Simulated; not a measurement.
Reactions of C2H3ClInN (`[CH3][In]([Cl])[C]#N`).

Computed with an electronic-structure code on PBE0-D4/def2-TZVP structures; ΔE is electronic, products minus reactants. CBS: MP2 limit from def2 TZ/QZ plus the TZ coupled-cluster correction, frozen cores. This one scheme is used for every species. DFT in def2-TZVPP. Elements past krypton have def2 core potentials. For Au, Br, In, Se, Sn outer-core shells are correlated without core-valence functions, which leaves a few kJ/mol of doubt a bond. Scalar relativity is left out up to krypton. Each species was taken in one conformer, which may not be the lowest.

```json
{"reaction": "`[CH3][In]([Cl])[C]#N` + HCl → `[CH3][In]([Cl])[Cl]` + `C#N`", "HF/CBS(def2) (eV)": "-0.93", "PBE0-D4 (eV)": "-0.88", "ωB97M-V (eV)": "-0.84", "MP2/CBS(def2) (eV)": "-0.88"}
{"reaction": "`[CH3][In]([Cl])[C]#N` + `[OH][InH][F]` → `N#C[O][InH][F]` + `[CH3][InH][Cl]`", "HF/CBS(def2) (eV)": "0.78", "PBE0-D4 (eV)": "0.69", "ωB97M-V (eV)": "0.86", "MP2/CBS(def2) (eV)": "1.07"}
{"reaction": "`[CH3][In]([Cl])[C]#N` + `[CH3][Sn]([F])([F])[Cl]` → `[CH3][In]([Cl])[Cl]` + `[CH3][Sn]([F])([F])[C]#N`", "HF/CBS(def2) (eV)": "-0.05", "PBE0-D4 (eV)": "-0.04", "ωB97M-V (eV)": "-0.03", "MP2/CBS(def2) (eV)": "-0.04"}
{"reaction": "`[CH3][In]([Cl])[C]#N` + `FC[SiH2]Br` → `[CH3][In]([Cl])[Br]` + `N#C[SiH2]CF`", "HF/CBS(def2) (eV)": "-0.52", "PBE0-D4 (eV)": "-0.49", "ωB97M-V (eV)": "-0.44", "MP2/CBS(def2) (eV)": "-0.45"}
{"reaction": "`[CH3][In]([Cl])[C]#N` + `BO` → `[CH3][In]([OH])[Cl]` + `BC#N`", "HF/CBS(def2) (eV)": "1.17", "PBE0-D4 (eV)": "1.09", "ωB97M-V (eV)": "1.14", "MP2/CBS(def2) (eV)": "1.04"}
{"reaction": "`[CH3][In]([Cl])[C]#N` + `C[NH][In]([CH3])[F]` → `C[NH][In]([CH3])[Cl]` + `[CH3][In]([F])[C]#N`", "HF/CBS(def2) (eV)": "-0.02", "PBE0-D4 (eV)": "-0.02", "ωB97M-V (eV)": "-0.02", "MP2/CBS(def2) (eV)": "-0.01"}
{"reaction": "`[CH3][In]([Cl])[C]#N` + `[F][Au]` → `[CH3][In]([F])[C]#N` + `[Cl][Au]`", "HF/CBS(def2) (eV)": "-0.83", "PBE0-D4 (eV)": "-0.83", "ωB97M-V (eV)": "-0.80", "MP2/CBS(def2) (eV)": "-0.99"}
{"reaction": "`[CH3][In]([Cl])[C]#N` + H₂Se → `[CH3][In]([Cl])[SeH]` + `C#N`", "HF/CBS(def2) (eV)": "-0.74", "PBE0-D4 (eV)": "-0.85", "ωB97M-V (eV)": "-0.76", "MP2/CBS(def2) (eV)": "-0.89"}
```

(1) Give the CCSD(T)/CBS values in the same order. (An estimate is asked.)

Largest T1 diagnostic: 0.030, for `[F][Au]`, so its coupled-cluster energy is less sure.

Results:

(1) Computed: -0.85, 1.01, -0.04, -0.45, 1.06, -0.02, -0.89, -0.83 eV.

Wall-clock times of runs on species here (2 to 12 atoms): PBE0-D4/def2-TZVPP single point (22 runs), 0.2 to 13 s each on 2 to 4 threads, plus one NVIDIA H100 GPU for one of the runs; CCSD(T)/def2-TZVPP single point (22 runs), 0.25 s to 4.1 min each on 2 to 4 threads, plus one NVIDIA H100 GPU for 7 of the runs; wB97M-V/def2-TZVPP single point (22 runs), 0.8 to 22 s each on 2 to 4 threads, plus one NVIDIA H100 GPU for one of the runs; PBE0-D4/def2-TZVP vibrational analysis (19 runs), 1.5 s to 4.8 min each on 2 to 4 threads, plus one NVIDIA H100 GPU for 3 of the runs. They ran on various AMD EPYC and Arm Neoverse processors (where recorded). Some hosts and some GPUs were shared, and the program was a development build.
